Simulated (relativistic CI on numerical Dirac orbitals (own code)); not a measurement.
# Inner-shell lines of Hf XLI

These numbers are calculated, not measured: Dirac-Coulomb-Breit CI, separate exchange-only KLI orbitals for each configuration, a model potential for QED, valence Slater integrals scaled by 0.9 (own radial code, finite nucleus).

Configuration list (outside the closed core 1s2 2s2 3s2 3p6 3d10): 2p⁶4s²4p², 2p⁵4s²4p²4d, 2p⁵4s²4p²5s, 2p⁵4s²4p²5d, 2p⁵4s4p³5s, 2p⁶4s4p³. Levels of other configurations are missing.

The table holds the strongest lines. The upper levels have an inner-shell vacancy. Auger decay, open to those above the ionisation limit, is not computed, and radiative decays to configurations outside the model are missing too. Absolute energies can be off by a few tenths of a per cent, and at this charge the scaling can make term splittings too narrow, so close lines can change order. LS names give the leading component, which can be well under half, for lower levels too. Brackets number the levels in order of energy.

```csv
E (eV),Upper,Lower,A (s⁻¹),gA (s⁻¹)
9699.9,2p⁵4s²4p²4d ³D°3 [104],2p⁶4s²4p² ³P2 [4],4.48e+14,3.14e+15
9700.0,2p⁵4s²4p²4d ¹F°3 [63],2p⁶4s²4p² ¹D2 [3],2.95e+14,2.06e+15
9700.8,2p⁵4s²4p²4d ³D°2 [61],2p⁶4s²4p² ³P1 [2],3.29e+14,1.64e+15
9701.4,2p⁵4s²4p²4d ³D°1 [23],2p⁶4s²4p² ³P0 [1],4.83e+14,1.45e+15
9702.8,2p⁵4s²4p²4d ¹P°1 [112],2p⁶4s²4p² ¹S0 [6],3.12e+14,9.37e+14
9704.5,2p⁵4s²4p²4d ¹D°2 [108],2p⁶4s²4p² ³P2 [4],1.69e+14,8.46e+14
9706.2,2p⁵4s²4p²4d ¹F°3 [70],2p⁶4s²4p² ¹D2 [3],1.12e+14,7.85e+14
9707.4,2p⁵4s²4p²4d ¹D°2 [74],2p⁶4s²4p² ¹D2 [3],3.04e+14,1.52e+15
9708.8,2p⁵4s²4p²4d ³P°1 [75],2p⁶4s²4p² ¹D2 [3],3.76e+14,1.13e+15
9717.0,2p⁵4s²4p²4d ³P°2 [115],2p⁶4s²4p² ³P2 [4],1.73e+14,8.63e+14
10380.4,2p⁵4s²4p²5d ³D°2 [202],2p⁶4s²4p² ³P1 [2],1.89e+14,9.45e+14
10858.8,2p⁵4s²4p²4d ³P°1 [320],2p⁶4s²4p² ³P1 [2],2.88e+14,8.64e+14
10859.0,2p⁵4s²4p²4d ³D°1 [313],2p⁶4s²4p² ³P0 [1],3.15e+14,9.44e+14
10859.3,2p⁵4s²4p²4d ¹F°3 [323],2p⁶4s²4p² ¹D2 [3],2.88e+14,2.02e+15
10860.0,2p⁵4s²4p²4d ³D°2 [321],2p⁶4s²4p² ³P1 [2],1.77e+14,8.83e+14
10865.3,2p⁵4s²4p²4d ³D°1 [350],2p⁶4s²4p² ³P2 [4],2.56e+14,7.68e+14
10865.7,2p⁵4s²4p²4d ³P°2 [351],2p⁶4s²4p² ³P2 [4],2.57e+14,1.29e+15
10869.2,2p⁵4s²4p²4d ³D°3 [353],2p⁶4s²4p² ³P2 [4],1.17e+14,8.19e+14
10871.9,2p⁵4s²4p²4d ³D°3 [356],2p⁶4s²4p² ³P2 [4],1.69e+14,1.19e+15
11556.1,2p⁵4s²4p²5d ³D°3 [455],2p⁶4s²4p² ³P2 [4],1.41e+14,9.84e+14
```

Time and hardware: the calculation behind this took 1.5 s (wall time) on one thread (processor not recorded).
